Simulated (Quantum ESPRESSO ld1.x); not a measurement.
All-electron atom: Lr XVII in [Hg] 5f7 (the NIST ground configuration).

Method: Dirac Kohn-Sham, PW91, spin-unpolarised, spherical densities, point nucleus; open shells fill j = l - 1/2 first; computed with ld1.x of Quantum ESPRESSO 7.5.

Energy parts (Ry):
total: -75416.34
kinetic: 100356.28
electron-nucleus: -200082.93
Hartree: 25480.30
exchange-correlation: -1169.99

Orbitals (lengths in bohr, moments of r in powers of bohr; <r^-3> diverges for s and p1/2):
orbital  occ.  eigenvalue (Ry)      <r>  <r^-3>
1s1/2       2      -11332.4887  0.01138       -
2s1/2       2       -2233.0963  0.04689       -
2p1/2       2       -2159.7471  0.03730       -
2p3/2       4       -1656.4403  0.04918   53700
3s1/2       2        -600.7820   0.1231       -
3p1/2       2        -567.8332   0.1149       -
3p3/2       4        -448.4328   0.1361   14020
3d3/2       4        -399.4597   0.1165    2523
3d5/2       6        -377.1518   0.1225    1801
4s1/2       2        -179.9883   0.2649       -
4p1/2       2        -164.7482   0.2617       -
4p3/2       4        -131.8348   0.3015    3946
4d3/2       4        -108.6595   0.2943   683.4
4d5/2       6        -102.9363   0.3054   472.4
4f5/2       6         -72.4331   0.2865   124.5
4f7/2       8         -70.8112   0.2917   114.6
5s1/2       2         -59.8359   0.5310       -
5p1/2       2         -53.4187   0.5444       -
5p3/2       4         -44.4254   0.6214    1081
5d3/2       4         -35.1153   0.6626   167.9
5d5/2       6         -33.7321   0.6853   115.0
6s1/2       2         -25.5768    1.023       -
5f5/2       6         -22.7948   0.7881   22.96
5f7/2       1         -22.5028   0.7997   21.05

The highest occupied level is 5f7/2 at -306.17 eV. The density falls to 0.001 e/bohr^3 at r = 2.06 bohr. For comparison, the ionisation energy in NIST's Atomic Spectra Database is 344 eV (theoretical). In exact Kohn-Sham theory the highest level is minus the ionisation energy, but local and semilocal functionals leave it too shallow, through self-interaction and a potential that decays too fast; potentials with the right tail come closer. Summed over all electrons, <r^2> = 18.97 bohr^2, which gives a Langevin (diamagnetic) susceptibility term of -15 x 10^-6 cm^3/mol.

Beside tabulated values, note that spin-unpolarised runs miss the spin-polarisation part of the exchange energy of open shells.

Cost: the run behind this needed 1.7 s of wall time on one thread (processor not recorded).
